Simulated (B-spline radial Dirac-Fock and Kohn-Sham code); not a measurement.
## X-ray emission lines of Md

System: the Md atom, [Rn] 5f12 7s2 7p1 (an excited configuration).

The computed values come from a radial B-spline solver: multi-electron Dirac-Fock with separately optimised hole states, Breit and Lamb-shift corrections added in first order. A line energy is the difference of two single-hole energies; the list is a selection of electric-dipole transitions between resolved j subshells. Electron correlation is not included.

| line | energy (eV) | wavelength (Å) |
| --- | --- | --- |
| Kβ2' | 144092.4 | 0.086045 |
| Kβ2'' | 143694.8 | 0.086283 |
| Kβ1 | 139958.5 | 0.088586 |
| Kβ3 | 138512.1 | 0.089511 |
| Kα1 | 124165.9 | 0.099854 |
| Kα2 | 118083.4 | 0.10500 |
| Lγ4 | 28109.7 | 0.44107 |
| Lγ6 | 27277.9 | 0.45452 |
| Lγ3 | 26968.3 | 0.45974 |
| Lγ2 | 26570.6 | 0.46662 |
| Lγ1 | 26327.8 | 0.47093 |
| Lγ5 | 25407.6 | 0.48798 |
| Lβ3 | 22834.3 | 0.54297 |
| Lβ1 | 22546.0 | 0.54992 |
| Lβ4 | 21387.9 | 0.57969 |
| Lβ5 | 21210.7 | 0.58454 |
| Lβ7 | 20880.0 | 0.59380 |
| Lβ2 | 20315.6 | 0.61029 |
| Lβ15 | 20245.4 | 0.61241 |
| Lη | 19991.1 | 0.62020 |
